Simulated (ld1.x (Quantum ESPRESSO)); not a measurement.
# Varying the TM potential for Pa

Base potential:

```json
{"Element": "Pa", "Generator": "ld1.x (Quantum ESPRESSO) 7.5", "Type": "norm-conserving Troullier–Martins (Kleinman–Bylander form)", "Functional": "PBE", "Relativity": "scalar-relativistic", "Frozen core": "[Xe] 4f14 5d10", "Valence charge": "13", "Reference configuration": "5f2 6s2 6p6 6d1 7s2 7p0", "Partial waves": "6s (bound): rc 2.65 bohr; 6d (bound): rc 2.35 bohr; 5f (bound): rc 1.65 bohr; 6p (bound): rc 2.30 bohr", "Local potential": "the p channel", "Core correction": "none"}
```

Occupied shells without a wave of their own: 7s. They enter only through the test configuration that unscreens the potential.

All-electron outer shells of the reference configuration (PBE, scalar-relativistic, ld1.x):

```tsv
shell	level (eV)	outermost node (bohr)	outermost maximum (bohr)
5p	-196.92	0.41	0.71
5d	-93.11	0.43	0.82
6s	-45.67	0.80	1.39
6p	-22.40	0.91	1.65
7s	-4.16	1.79	3.54
6d	-2.37	1.10	2.46
5f	-2.35	0.45	1.11
7p	-1.16	2.27	5.02
```

Cutoffs, loose and tight: the cutoffs (Ry, on a coarse ladder) from which the occupation-weighted sum of valence levels, in a spherical-Bessel basis at the reference potential, stays within 10 and 1 mRy of its value at 400 Ry. They do not see the model core or the augmentation charge, which bear on the density cutoff. Test errors are all-electron minus pseudo excitation energies from the reference, over the configurations 5f2 6s2 6p6 6d1 7s1 7p0; 5f2 6s2 6p6 6d1 7s0 7p0; 5f2 6s2 6p6 6d0 7s0 7p0; 5f2 6s2 6p6 6d2 7s0 7p0; 5f2 6s2 6p6 6d1 7s0 7p2; 5f2 6s2 6p5 6d1 7s2 7p0; 5f2 6s2 6p6 6d1.5 7s1.5 7p0. A dash means not determined; rows that change the core or the reference have their own tests. The largest error is taken over the tests solved by every variant that gives reliable tests at all: 5f2 6s2 6p5 6d1 7s2 7p0; 5f2 6s2 6p6 6d0 7s0 7p0; 5f2 6s2 6p6 6d1 7s0 7p0; 5f2 6s2 6p6 6d1 7s1 7p0; 5f2 6s2 6p6 6d1.5 7s1.5 7p0; 5f2 6s2 6p6 6d2 7s0 7p0.

A true bound ghost makes a file unfit for plane-wave use even where its test errors are small: the radial tests pick states by their node count and pass the ghost by. Where a test does run into it, the solver fails or the error is huge.

On the changes marked as counting shells twice: ld1.x takes every shell without a wave as core, so the model core holds the marked electrons as well and exchange and correlation see them twice. This cancels in the reference configuration, but the file is broken for other ones, and its errors say nothing about a proper core correction.

```csv
change,outcome,"cutoff, loose","cutoff, tight",bound ghosts,largest test error (meV)
base,"generated, misses its reference levels by 0.87 eV",90 Ry,100 Ry,none,-3807
"core [Rn], valence charge 5; reference 5f1.5 6d1.5 7s2 7p0; waves now 7p (bound): rc 3.90 bohr; 6d (bound): rc 2.85 bohr; 5f (bound): rc 1.50 bohr; 7s (bound): rc 2.60 bohr; local potential the s channel",generated,90 Ry,110 Ry,none,+210
wave 6d (bound): rc 2.35 bohr becomes 6d (bound): rc 1.68 bohr,"generated, misses its reference levels by 0.87 eV",90 Ry,120 Ry,d,-3810
"type ultrasoft; waves now 6s (bound): rcut 2.30, rcutus 2.65 bohr; 7s (bound): rcut 2.30, rcutus 2.65 bohr; 6p (bound): rc 2.30 bohr; 7p (bound): rc 2.30 bohr; 6d (bound): rcut 2.05, rcutus 2.35 bohr; 6d channel at 1.3 Ry: rcut 2.05, rcutus 2.35 bohr; 5f (bound): rcut 1.45, rcutus 1.65 bohr; 5f channel at 0.4 Ry: rcut 1.45, rcutus 1.65 bohr; local potential all-electron potential smoothed inside 1.50 bohr (lloc = -1); augmentation PSQ, radius 1.50 bohr",failed: compute_q_3bess: problem with the q_i coefficients,–,–,–,–
functional PBEsol,"generated, misses its reference levels by 0.88 eV",90 Ry,100 Ry,none,-3839
wave 5f (bound): rc 1.65 bohr becomes 5f (bound): rc 1.82 bohr,"generated, misses its reference levels by 0.87 eV",80 Ry,90 Ry,none,-3807
local potential the s channel,failed: run_pseudo: Errors in PS-KS equation,–,–,–,–
core correction a·sin(br)/r model core inside 0.88 bohr (7s counted twice),"generated, misses its reference levels by 0.87 eV",90 Ry,100 Ry,none,-4557
"all radii scaled by about 1.36 (s 3.62, p 3.14, d 3.20, f 2.24 bohr)",failed: the pseudo-atom did not reach self-consistency,–,–,–,–
wave 6p (bound): rc 2.30 bohr becomes 6p (bound): rc 3.16 bohr,failed: run_pseudo: Errors in PS-KS equation,–,–,–,–
wave 6s (bound): rc 2.65 bohr becomes 6s (bound): rc 3.92 bohr,failed: run_pseudo: Errors in PS-KS equation,–,–,–,–
```

Task: What comes out with this change to the base: reference 5f3 6s2 6p6 6d0 7s2 7p0?

Result: outcome: generated, misses its reference levels by 0.71 eV; cutoff, loose: 90 Ry; cutoff, tight: 100 Ry; bound ghosts: none; largest test error (meV): -5014.

Run times: 12 timed runs behind this (5 unconverged or failed) lasted 1.1 to 7.2 s of wall time each (median 4.2 s), on one thread (processor not recorded).
